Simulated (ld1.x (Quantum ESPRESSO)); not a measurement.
Building the ultrasoft potential for dysprosium (Dy) (PBE, scalar-relativistic).

| Item | Value |
| --- | --- |
| Element | Dy (Z = 66) |
| Generator | ld1.x (Quantum ESPRESSO) 7.5 |
| Type | ultrasoft |
| Functional | PBE |
| Relativity | scalar-relativistic |
| Frozen core | [Kr] 4d10 |
| Valence charge | 20 |
| Reference configuration | 4f10 5s2 5p6 5d0 6s1.75 6p0.25 |
| Partial waves | 5s (bound): rcut 1.70, rcutus 1.95 bohr; 6s (bound): rcut 1.70, rcutus 1.95 bohr; 5p (bound): rcut 2.20, rcutus 2.60 bohr; 6p (bound): rcut 2.20, rcutus 2.60 bohr; 5d (bound, empty): rcut 2.65, rcutus 3.35 bohr; 5d channel at 4.15 Ry: rcut 2.65, rcutus 3.35 bohr; 4f (bound): rcut 0.75, rcutus 0.80 bohr; 4f channel at 0.7 Ry: rcut 0.75, rcutus 0.80 bohr |
| Local potential | all-electron potential smoothed inside 1.45 bohr (lloc = -1) |
| Core correction | a·sin(br)/r model core inside 0.65 bohr |
| Augmentation charge | built from norm-conserving waves at rcut, not smoothed further |

All-electron outer shells of the reference configuration (PBE, scalar-relativistic, ld1.x):

| shell | level (eV) | outermost node (bohr) | outermost maximum (bohr) |
| --- | --- | --- | --- |
| 4p | -291.97 | 0.28 | 0.51 |
| 4d | -153.38 | 0.26 | 0.53 |
| 5s | -49.30 | 0.63 | 1.16 |
| 5p | -25.73 | 0.67 | 1.33 |
| 6s | -3.96 | 1.57 | 3.44 |
| 4f | -3.48 | – | 0.54 |
| 5d | -1.44 | 0.76 | 2.09 |
| 6p | -1.33 | 1.92 | 4.76 |

(1) Does this generation succeed?

Results:

(1) No. ld1.x (Quantum ESPRESSO) 7.5 stopped with "chargeps: negative rho": the pseudo-density turned negative during the self-consistent test, most likely because a state had been found with a wrong node count and its wave set to zero before. Before that it printed "Warning: n=2, l=1 expected 0 nodes, found 1".

Run time: the run behind this lasted 0.83 s of wall time on one thread (processor not recorded).
